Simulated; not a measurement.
Reactions of BH6NO2Si (`N[SiH2]B(O)O`).

Calculated with an electronic-structure code (gas phase, PBE0-D4/def2-TZVP geometries, no zero-point term in ΔE). CCSD(T)/CBS is the MP2 limit (def2-TZVPP, def2-QZVPP) plus CCSD(T) − MP2 in def2-TZVPP, frozen cores. This one scheme is used for every species. DFT in def2-TZVPP. Elements past krypton have def2 core potentials. For Te outer-core shells are correlated without core-valence functions, which leaves a few kJ/mol of doubt a bond. Each species was taken in one conformer, which may not be the lowest.

| reaction | MP2/CBS(def2) (eV) | ωB97X-V (eV) | HF/CBS(def2) (eV) |
| --- | --- | --- | --- |
| `N[SiH2]B(O)O` + `FB(F)[SiH3]` → `N[SiH2]B(F)F` + `OB(O)[SiH3]` | 0.13 | 0.13 | 0.03 |
| `N[SiH2]B(O)O` + `N[SiH2]S` → `N[SiH2]S[SiH2]N` + `OBO` | -1.29 | -1.12 | -1.19 |
| `N[SiH2]B(O)O` + `N[SiH](Cl)CCl` → `N[SiH2]C[SiH](N)Cl` + `OB(O)Cl` | -2.26 | -2.10 | -2.19 |
| `N[SiH2]B(O)O` + `C[CH2][AlH][TeH]` → `N[SiH2][AlH][TeH]` + `CCB(O)O` | -0.26 | -0.30 | -0.46 |
| `N[SiH2]B(O)O` + `CO[SiH3]` → `OB(O)[SiH3]` + `CO[SiH2]N` | -0.18 | -0.17 | -0.24 |
| `N[SiH2]B(O)O` + `N[SiH](F)S` → `N[SiH2]S[SiH](N)F` + `OBO` | -1.22 | -1.06 | -1.15 |
| `N[SiH2]B(O)O` + `F[SiH2]F` → `N[SiH2][SiH2]F` + `OB(O)F` | 0.07 | -0.03 | -0.15 |
| `N[SiH2]B(O)O` → `OBN[SiH2]O` | -1.19 | -1.05 | -1.33 |
| `N[SiH2]B(O)O` + `CB(O)F` → `CB(O)B(O)O` + `N[SiH2]F` | 0.00 | 0.10 | 0.00 |
| `N[SiH2]B(O)O` + H–F → `N[SiH2]F` + `OBO` | -1.98 | -1.94 | -2.37 |

(1) Give the CCSD(T)/CBS values in the same order. (Estimate.)

Largest T1 diagnostic: 0.014, for `FB(F)[SiH3]`.

Answers

(1) The program gave: 0.12, -1.17, -2.14, -0.31, -0.19, -1.11, 0.02, -1.12, 0.04, -1.92 eV.

Wall-clock times of runs on species here (2 to 15 atoms): PBE0-D4/def2-TZVPP single point (25 runs), 0.15 to 10 s each on 2 to 4 threads, plus one NVIDIA H100 GPU for 3 of the runs; PBE0-D4/def2-TZVP vibrational analysis (18 runs), 1.2 s to 4.5 min each on 2 to 4 threads. They ran on various AMD EPYC, Arm Neoverse and Intel Xeon processors (where recorded). Some hosts and some GPUs were shared, so the times are rough. The program was a development build.
